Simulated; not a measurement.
Values are calculated unless marked as measured or tabulated.
At XXX, configuration [Kr] 4d10 4f10 (the NIST ground configuration).

Code: a radial shooting solver on a logarithmic mesh with Libxc functionals. Model: scalar-relativistic Kohn-Sham, exchange-only r2SCAN, spin-unpolarised, spherical densities, finite nucleus; meta-GGA in the generalised Kohn-Sham scheme; Fermi nuclear charge, rms radius 5.5391 fm.

Energy parts (eV):
| part | energy |
|---|---|
| total | -611160.75 |
| kinetic | 699234.71 |
| electron-nucleus | -1479638.63 |
| Hartree | 179372.91 |
| exchange | -10129.73 |

Orbitals (lengths in bohr, moments of r in powers of bohr; r(max) is where P^2 peaks):
orbital  occ.  eigenvalue (eV)      <r>    r(max)  <1/r>      <r^2>
1s          2        -96894.72  0.01529  0.009300  107.2  0.0003253
2s          2        -18345.76  0.06429   0.05430  25.23   0.004908
2p          6        -15741.79  0.05881   0.04554  21.86   0.004235
3s          2        -5165.131   0.1655    0.1530  9.374    0.03133
3p          6        -4422.349   0.1680    0.1539  8.403    0.03273
3d         10        -3699.547   0.1524    0.1256  7.852    0.02713
4s          2        -1863.834   0.3558    0.3399  4.136     0.1425
4p          6        -1612.469   0.3765    0.3579  3.735     0.1605
4d         10        -1333.656   0.3866    0.3596  3.415     0.1711
4f         10        -1035.041   0.3761    0.3122  3.122     0.1632

The highest occupied level is 4f at -1035.0 eV. The density falls to 0.001 e/bohr^3 at r = 1.19 bohr. The electron density at the nucleus is 3.8e+06 e/bohr^3 (large components only).

Cost: the run behind this took 0.09 s of wall time on one thread (processor not recorded).
